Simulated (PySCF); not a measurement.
**One change at a time: excitation energies**

Computed, not measured: TDDFT CAM-B3LYP/def2-SVPD, vertical, gas phase, core orbitals frozen in the response in PySCF. Geometries: GFN2-xTB; one conformer of each isolated species. Triplets are in the Tamm–Dancoff approximation. 'Strongest' means the level of largest summed f among the lowest 8 singlets; it needn't be the same kind of state in each.

Parent: `C[Si@@H](O)S`, with lowest singlet excitation energy 5.90 eV, LUMO energy 0.68 eV, mean static polarisability 63.6 au, energy of the strongest computed level 6.54 eV, lowest triplet energy 5.54 eV, HOMO energy -8.61 eV. Its spectrum: 5.90 eV (f 0.006); 6.54 eV (f 0.050); 6.94 eV (f 0.007); 7.50 eV (f 0.010); 7.58 eV (f 0.014).

Shifts from the parent:

```tsv
change	SMILES	Δ S1 (eV)	Δ LUMO (eV)	Δ α (au)	Δ strongest (eV)	Δ T1 (eV)	Δ HOMO (eV)
H on Si replaced by OCOCH3	CC(=O)O[Si@@](C)(O)S	+0.01	+0.08	+25.8	+1.38	-0.12	-0.20
H on Si replaced by COOH	C[Si@@](O)(S)C(=O)O	-0.94	-0.53	+17.5	+1.09	-1.23	-0.17
H on Si replaced by SCH3	CS[Si@](C)(O)S	-0.18	+0.04	+32.3	+0.17	-0.22	+0.39
H on Si replaced by isopropenyl	C=C(C)[Si@](C)(O)S	+0.29	+0.05	+34.8	+0.51	-1.27	+0.07
H on Si replaced by OCHO	C[Si@](O)(S)OC=O	-0.03	-0.07	+14.0	+1.47	-0.20	-0.44
H on Si replaced by C2H5	CC[Si@@](C)(O)S	+0.32	+0.11	+23.5	+0.21	+0.28	+0.07
H on Si replaced by CH2SiH3	C[Si@](O)(S)C[SiH3]	+0.28	+0.03	+38.4	+0.17	+0.25	+0.05
H on Si replaced by CHO	C[Si@@](O)(S)C=O	-2.73	-1.25	+13.5	+0.26	-3.05	+0.27
```

(1) Predict the same shifts for this change: H on Si replaced by CH3 (`C[Si](C)(O)S`).

Answers

(1) Δ lowest singlet excitation energy +0.18 eV, Δ LUMO energy -0.01 eV, Δ mean static polarisability +11.5 au, Δ energy of the strongest computed level +1.28 eV, Δ lowest triplet energy +0.12 eV, Δ HOMO energy +0.24 eV. Spectrum: 6.08 eV (f 0.017); 6.58 eV (f 0.060); 6.83 eV (f 0.001); 7.49 eV (f 0.028); 7.56 eV (f 0.000). S1 falls most with H on Si replaced by CHO (-2.73 eV), and it rises most with H on Si replaced by C2H5 (+0.32 eV). S1 is simply the lowest singlet of each species and needn't be the same kind of state throughout. Over these 9 changes the shifts of S1 and of the HOMO–LUMO gap correlate with r = 0.90.

Time and hardware: 10 timed runs behind this (TDDFT CAM-B3LYP/def2-SVPD; inputs of 10 to 17 atoms) took 22 s to 2.2 min of wall time each (median 77 s), on one thread of various AMD EPYC, Arm Neoverse and Intel Xeon processors. The hosts were shared with other jobs, which can slow a run.
